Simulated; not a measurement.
Values are calculated unless marked as measured or tabulated.
Species: the americium ion Am+. Configuration: [Rn] 5f6.25 6d0.75 7s1 (fractional occupations, a model configuration). Code: a radial shooting solver on a logarithmic mesh with Libxc functionals. Model: scalar-relativistic Kohn-Sham, SCAN, spin-unpolarised, spherical densities, finite nucleus; meta-GGA in the generalised Kohn-Sham scheme; Fermi nuclear charge, rms radius 5.9048 fm.

Unscreened Slater integrals over Kohn-Sham orbitals (hartree).

integral,value
"F0(6d,6d)",0.31755
"F2(6d,6d)",0.16464
"F4(6d,6d)",0.10806
"F0(6d,7s)",0.27468
"G2(6d,7s)",0.10854
"F0(6d,5f)",0.39768
"F2(6d,5f)",0.12623
"F4(6d,5f)",0.066687
"G1(6d,5f)",0.077465
"G3(6d,5f)",0.055983
"G5(6d,5f)",0.041585
"F0(6d,6p)",0.38107
"F2(6d,6p)",0.17141
"G1(6d,6p)",0.18099
"G3(6d,6p)",0.11272
"F0(7s,7s)",0.25077
"F0(7s,5f)",0.31657
"G3(7s,5f)",0.021261
"F0(7s,6p)",0.30680
"G1(7s,6p)",0.032641
"F0(5f,5f)",0.71143
"F2(5f,5f)",0.34773
"F4(5f,5f)",0.22504
"F6(5f,5f)",0.16448
"F0(5f,6p)",0.58202
"F2(5f,6p)",0.26116
"G2(5f,6p)",0.18089
"G4(5f,6p)",0.13156
"F0(6p,6p)",0.52226
"F2(6p,6p)",0.28475

Derived for the open shells (J is the average intra-shell exchange parameter used in DFT+U). 5f: F4/F2 = 0.647, F6/F2 = 0.473, J = (286 F2 + 195 F4 + 250 F6)/6435 = 0.02866 hartree. 6d: Racah B = F2/49 - 5 F4/441 = 0.002135 hartree, C = 35 F4/441 = 0.008576 hartree, C/B = 4.02, F4/F2 = 0.656, J = (F2 + F4)/14 = 0.01948 hartree.

Run time: the calculation behind this took 0.16 s of wall time on one thread (processor not recorded).
